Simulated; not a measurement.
Someone proposes this structure and relaxes it. [Ge(OH)4]+ (intended: bonds 4 Ge–O, 4 H–O), every atom displaced at random, sigma 0.20 A.

```xyz
9

O      0.4856     1.6674    -0.5469
Ge     0.1143    -0.1441    -0.1170
O     -1.1602    -0.1419     1.1083
O     -0.9785    -0.8960    -1.1121
O      1.6449    -0.4226     0.8306
H     -0.3283     1.4408    -1.5990
H     -0.8050     0.6200     2.0584
H     -1.2774    -1.6860    -0.6214
H      2.3046    -0.4376    -0.0009
```
Charge +1, spin multiplicity 2.

Problem. Where does a relaxation with PBE0/def2-TZVP, unrestricted take it?

Solution. After 17 energy evaluations the energy has fallen by 111.0 kcal/mol and the intended bonds are there. Against the start: Newly counted as bonds: O1–H6 (1.35 → 0.98 Å), O3–H7 (1.27 → 0.98 Å). The end point (C2): minimum.

Final geometry:
```xyz
9

O      0.0013     1.5713    -0.5527
Ge     0.0805    -0.1686    -0.0502
O     -1.0201     0.5646     1.1896
O     -0.8004    -1.1200    -1.1612
O      1.5866    -0.5271     0.6698
H     -0.8039     1.8300    -1.0394
H     -0.5756     1.0623     1.9016
H     -0.6524    -2.0733    -1.1803
H      2.1841    -1.1392     0.2230
```

At the end point <S²> = 0.76. Bonds are judged by distance (1.2 times the sum of covalent radii, 1.32 for bridging hydrogen, 1.5 where pieces are held stiffly; atoms across a flat four-ring of two O, N, S or halogen bridges, and doubly bridged s-block atoms, are not joined).
